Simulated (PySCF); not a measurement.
**A single-point calculation**

[La(CH3)3]− (doublet). PySCF 2.14.0, UKS PBE0, La def2-SVP with ECP46, C def2-SVP, H def2-SVP; non-relativistic Hamiltonian with scalar-relativistic core potentials where named; density fitting; no spin-orbit coupling. Purpose: one electron added, vertical, doublet. The geometry is a saddle point of the state and level it was relaxed for.

```python
mol = gto.M(atom='''
La    -0.00000     0.00000     0.00000
C      2.51914    -0.02716    -0.00000
H      2.92827     0.51255    -0.87998
H      2.92827     0.51255     0.87998
H      2.99763    -1.02593    -0.00000
C     -1.23605     2.19522    -0.00000
H     -1.90802     2.27968    -0.87998
H     -1.90802     2.27968     0.87998
H     -0.61033     3.10899     0.00000
C     -1.28309    -2.16806     0.00000
H     -1.02025    -2.79223    -0.87998
H     -1.02025    -2.79223     0.87998
H     -2.38730    -2.08306     0.00000''',
    basis={'La': 'def2-SVP', 'C': 'def2-SVP', 'H': 'def2-SVP'},
    ecp={'La': 'def2-SVP'},
    charge=-1, spin=1)
mf = dft.UKS(mol, xc='PBE0')
mf.grids.atom_grid = (50, 194)  # f atoms: unpruned, at least (60, 302)
mf = mf.density_fit()  # fitting sets: La def2-universal-JKFIT, C def2-universal-JKFIT, H def2-universal-JKFIT
mf.conv_tol = 1e-08; mf.max_cycle = 55
mf.kernel(dm0)  # dm0: converged density of the relaxed state
```

Run from Python with OMP_NUM_THREADS=2; the lines above give its settings. Where DIIS fails, smearing, a level shift and second-order steps follow.
It took 25 s on 2 threads of Intel(R) Xeon(R) Processor @ 2.50GHz (Skylake/Cascade Lake), with other jobs on the host, from an already converged density.

(1) Where do the frontier levels lie, over both spins?

(2) What are the Mulliken charges and spins?

(3) How does its energy compare with the relaxed singlet of charge +0 in vacuum?

Open shells may have lower solutions than the one found.

Results:

(1) HOMO 0.82 eV, LUMO 2.69 eV. The highest filled level lies above zero, as often for anions with such functionals and bases; it isn't the detachment energy.

(2) 
```tsv
atom	charge (e)	spin (e)
La1	0.492	1.020
C2	-0.539	-0.004
H3	0.015	-0.001
H4	0.015	-0.001
H5	0.011	0.000
C6	-0.539	-0.004
H7	0.015	-0.001
H8	0.015	-0.001
H9	0.011	0.000
C10	-0.539	-0.004
H11	0.015	-0.001
H12	0.015	-0.001
H13	0.011	0.000
```

(3) It lies 0.513 eV lower.
